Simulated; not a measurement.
Input:
A basis named .json is the Basis Set Exchange file of that set.

Input:
```yaml
crystal:
  periodic: [false, false, false]
  atoms:
    - {symbol: Si, position_ang: [-0.00000000, -0.00000000, -1.12900654]}
    - {symbol: Si, position_ang: [0.00000000, 0.00000000, 0.95341659]}
    - {symbol: H, position_ang: [0.00000000, 0.00000000, 2.45825928]}
basis:
  gaussian:
    orbitals: aug-cc-pV_D+d_Z.json
total_charge: -1
magnetization: {spin_polarized: false}
correlation: {method: ccsd_t, electrons: outside_noble_gas}
output: {forces: true}
```

### Question
What final total energy does it print?

### Answer
-578.61932 Eh (CCSD(T)/aug-cc-pV(D+d)Z). The basis has 73 functions.
